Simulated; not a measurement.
Reaction (formal exchange of groups at the Si–O bond): `B[SiH2][SiH2]O` + `C#CC[SiH3]` → `B[SiH2][SiH2][SiH3]` + `C#CCO`

Calculated with an electronic-structure code (gas phase, PBE0-D4/def2-TZVP geometries, no zero-point term in ΔE). CCSD(T)/CBS is the MP2 limit (def2-TZVPP, def2-QZVPP) plus CCSD(T) − MP2 in def2-TZVPP, frozen cores. This one scheme is used for every species. Functionals use def2-TZVPP. One conformer a species, not always the lowest.

```json
{"level": "r2SCAN-D4", "ΔE (kJ/mol)": "156.5"}
{"level": "B97M-V", "ΔE (kJ/mol)": "155.1"}
{"level": "PBE0-D4", "ΔE (kJ/mol)": "144.7"}
{"level": "CAM-B3LYP", "ΔE (kJ/mol)": "164.6"}
{"level": "CCSD(T)/def2-SVP", "ΔE (kJ/mol)": "131.8"}
{"level": "MP2/def2-TZVPP", "ΔE (kJ/mol)": "172.6"}
{"level": "MP2/CBS(def2)", "ΔE (kJ/mol)": "176.7"}
{"level": "CCSD/CBS(def2)", "ΔE (kJ/mol)": "164.8"}
```

What does CCSD(T)/CBS give? (Best estimate.)

The calculation gave: +162.2 kJ/mol. The listed levels differ from it by -5.7, -7.1, -17.5, 2.4, -30.4, 10.4, 14.5, 2.6 kJ/mol.

Largest T1 diagnostic among the species: 0.014.

From BLYP to BHLYP (50 % exact exchange), in def2-TZVPP and without D4, ΔE moves by +12.4 kJ/mol. At CCSD(T), def2-SVP lies −30.4 kJ/mol from the extrapolated value and def2-TZVPP −4.2 kJ/mol.

CCSD(T)/CBS has its own doubt, a few kJ/mol and more with outer-core shells, so smaller differences from it don't rank the levels.

Wall-clock times of runs on species here (8 to 13 atoms): PBE0-D4/def2-TZVPP single point (4 runs), 1.2 to 6 s each; PBE0-D4/def2-TZVP vibrational analysis (4 runs), 42 s to 3.8 min each. They ran on 2 to 4 threads of AMD EPYC 9R14 or Arm Neoverse V1 (where recorded). Some hosts were shared, so the times are rough. The program was a development build.
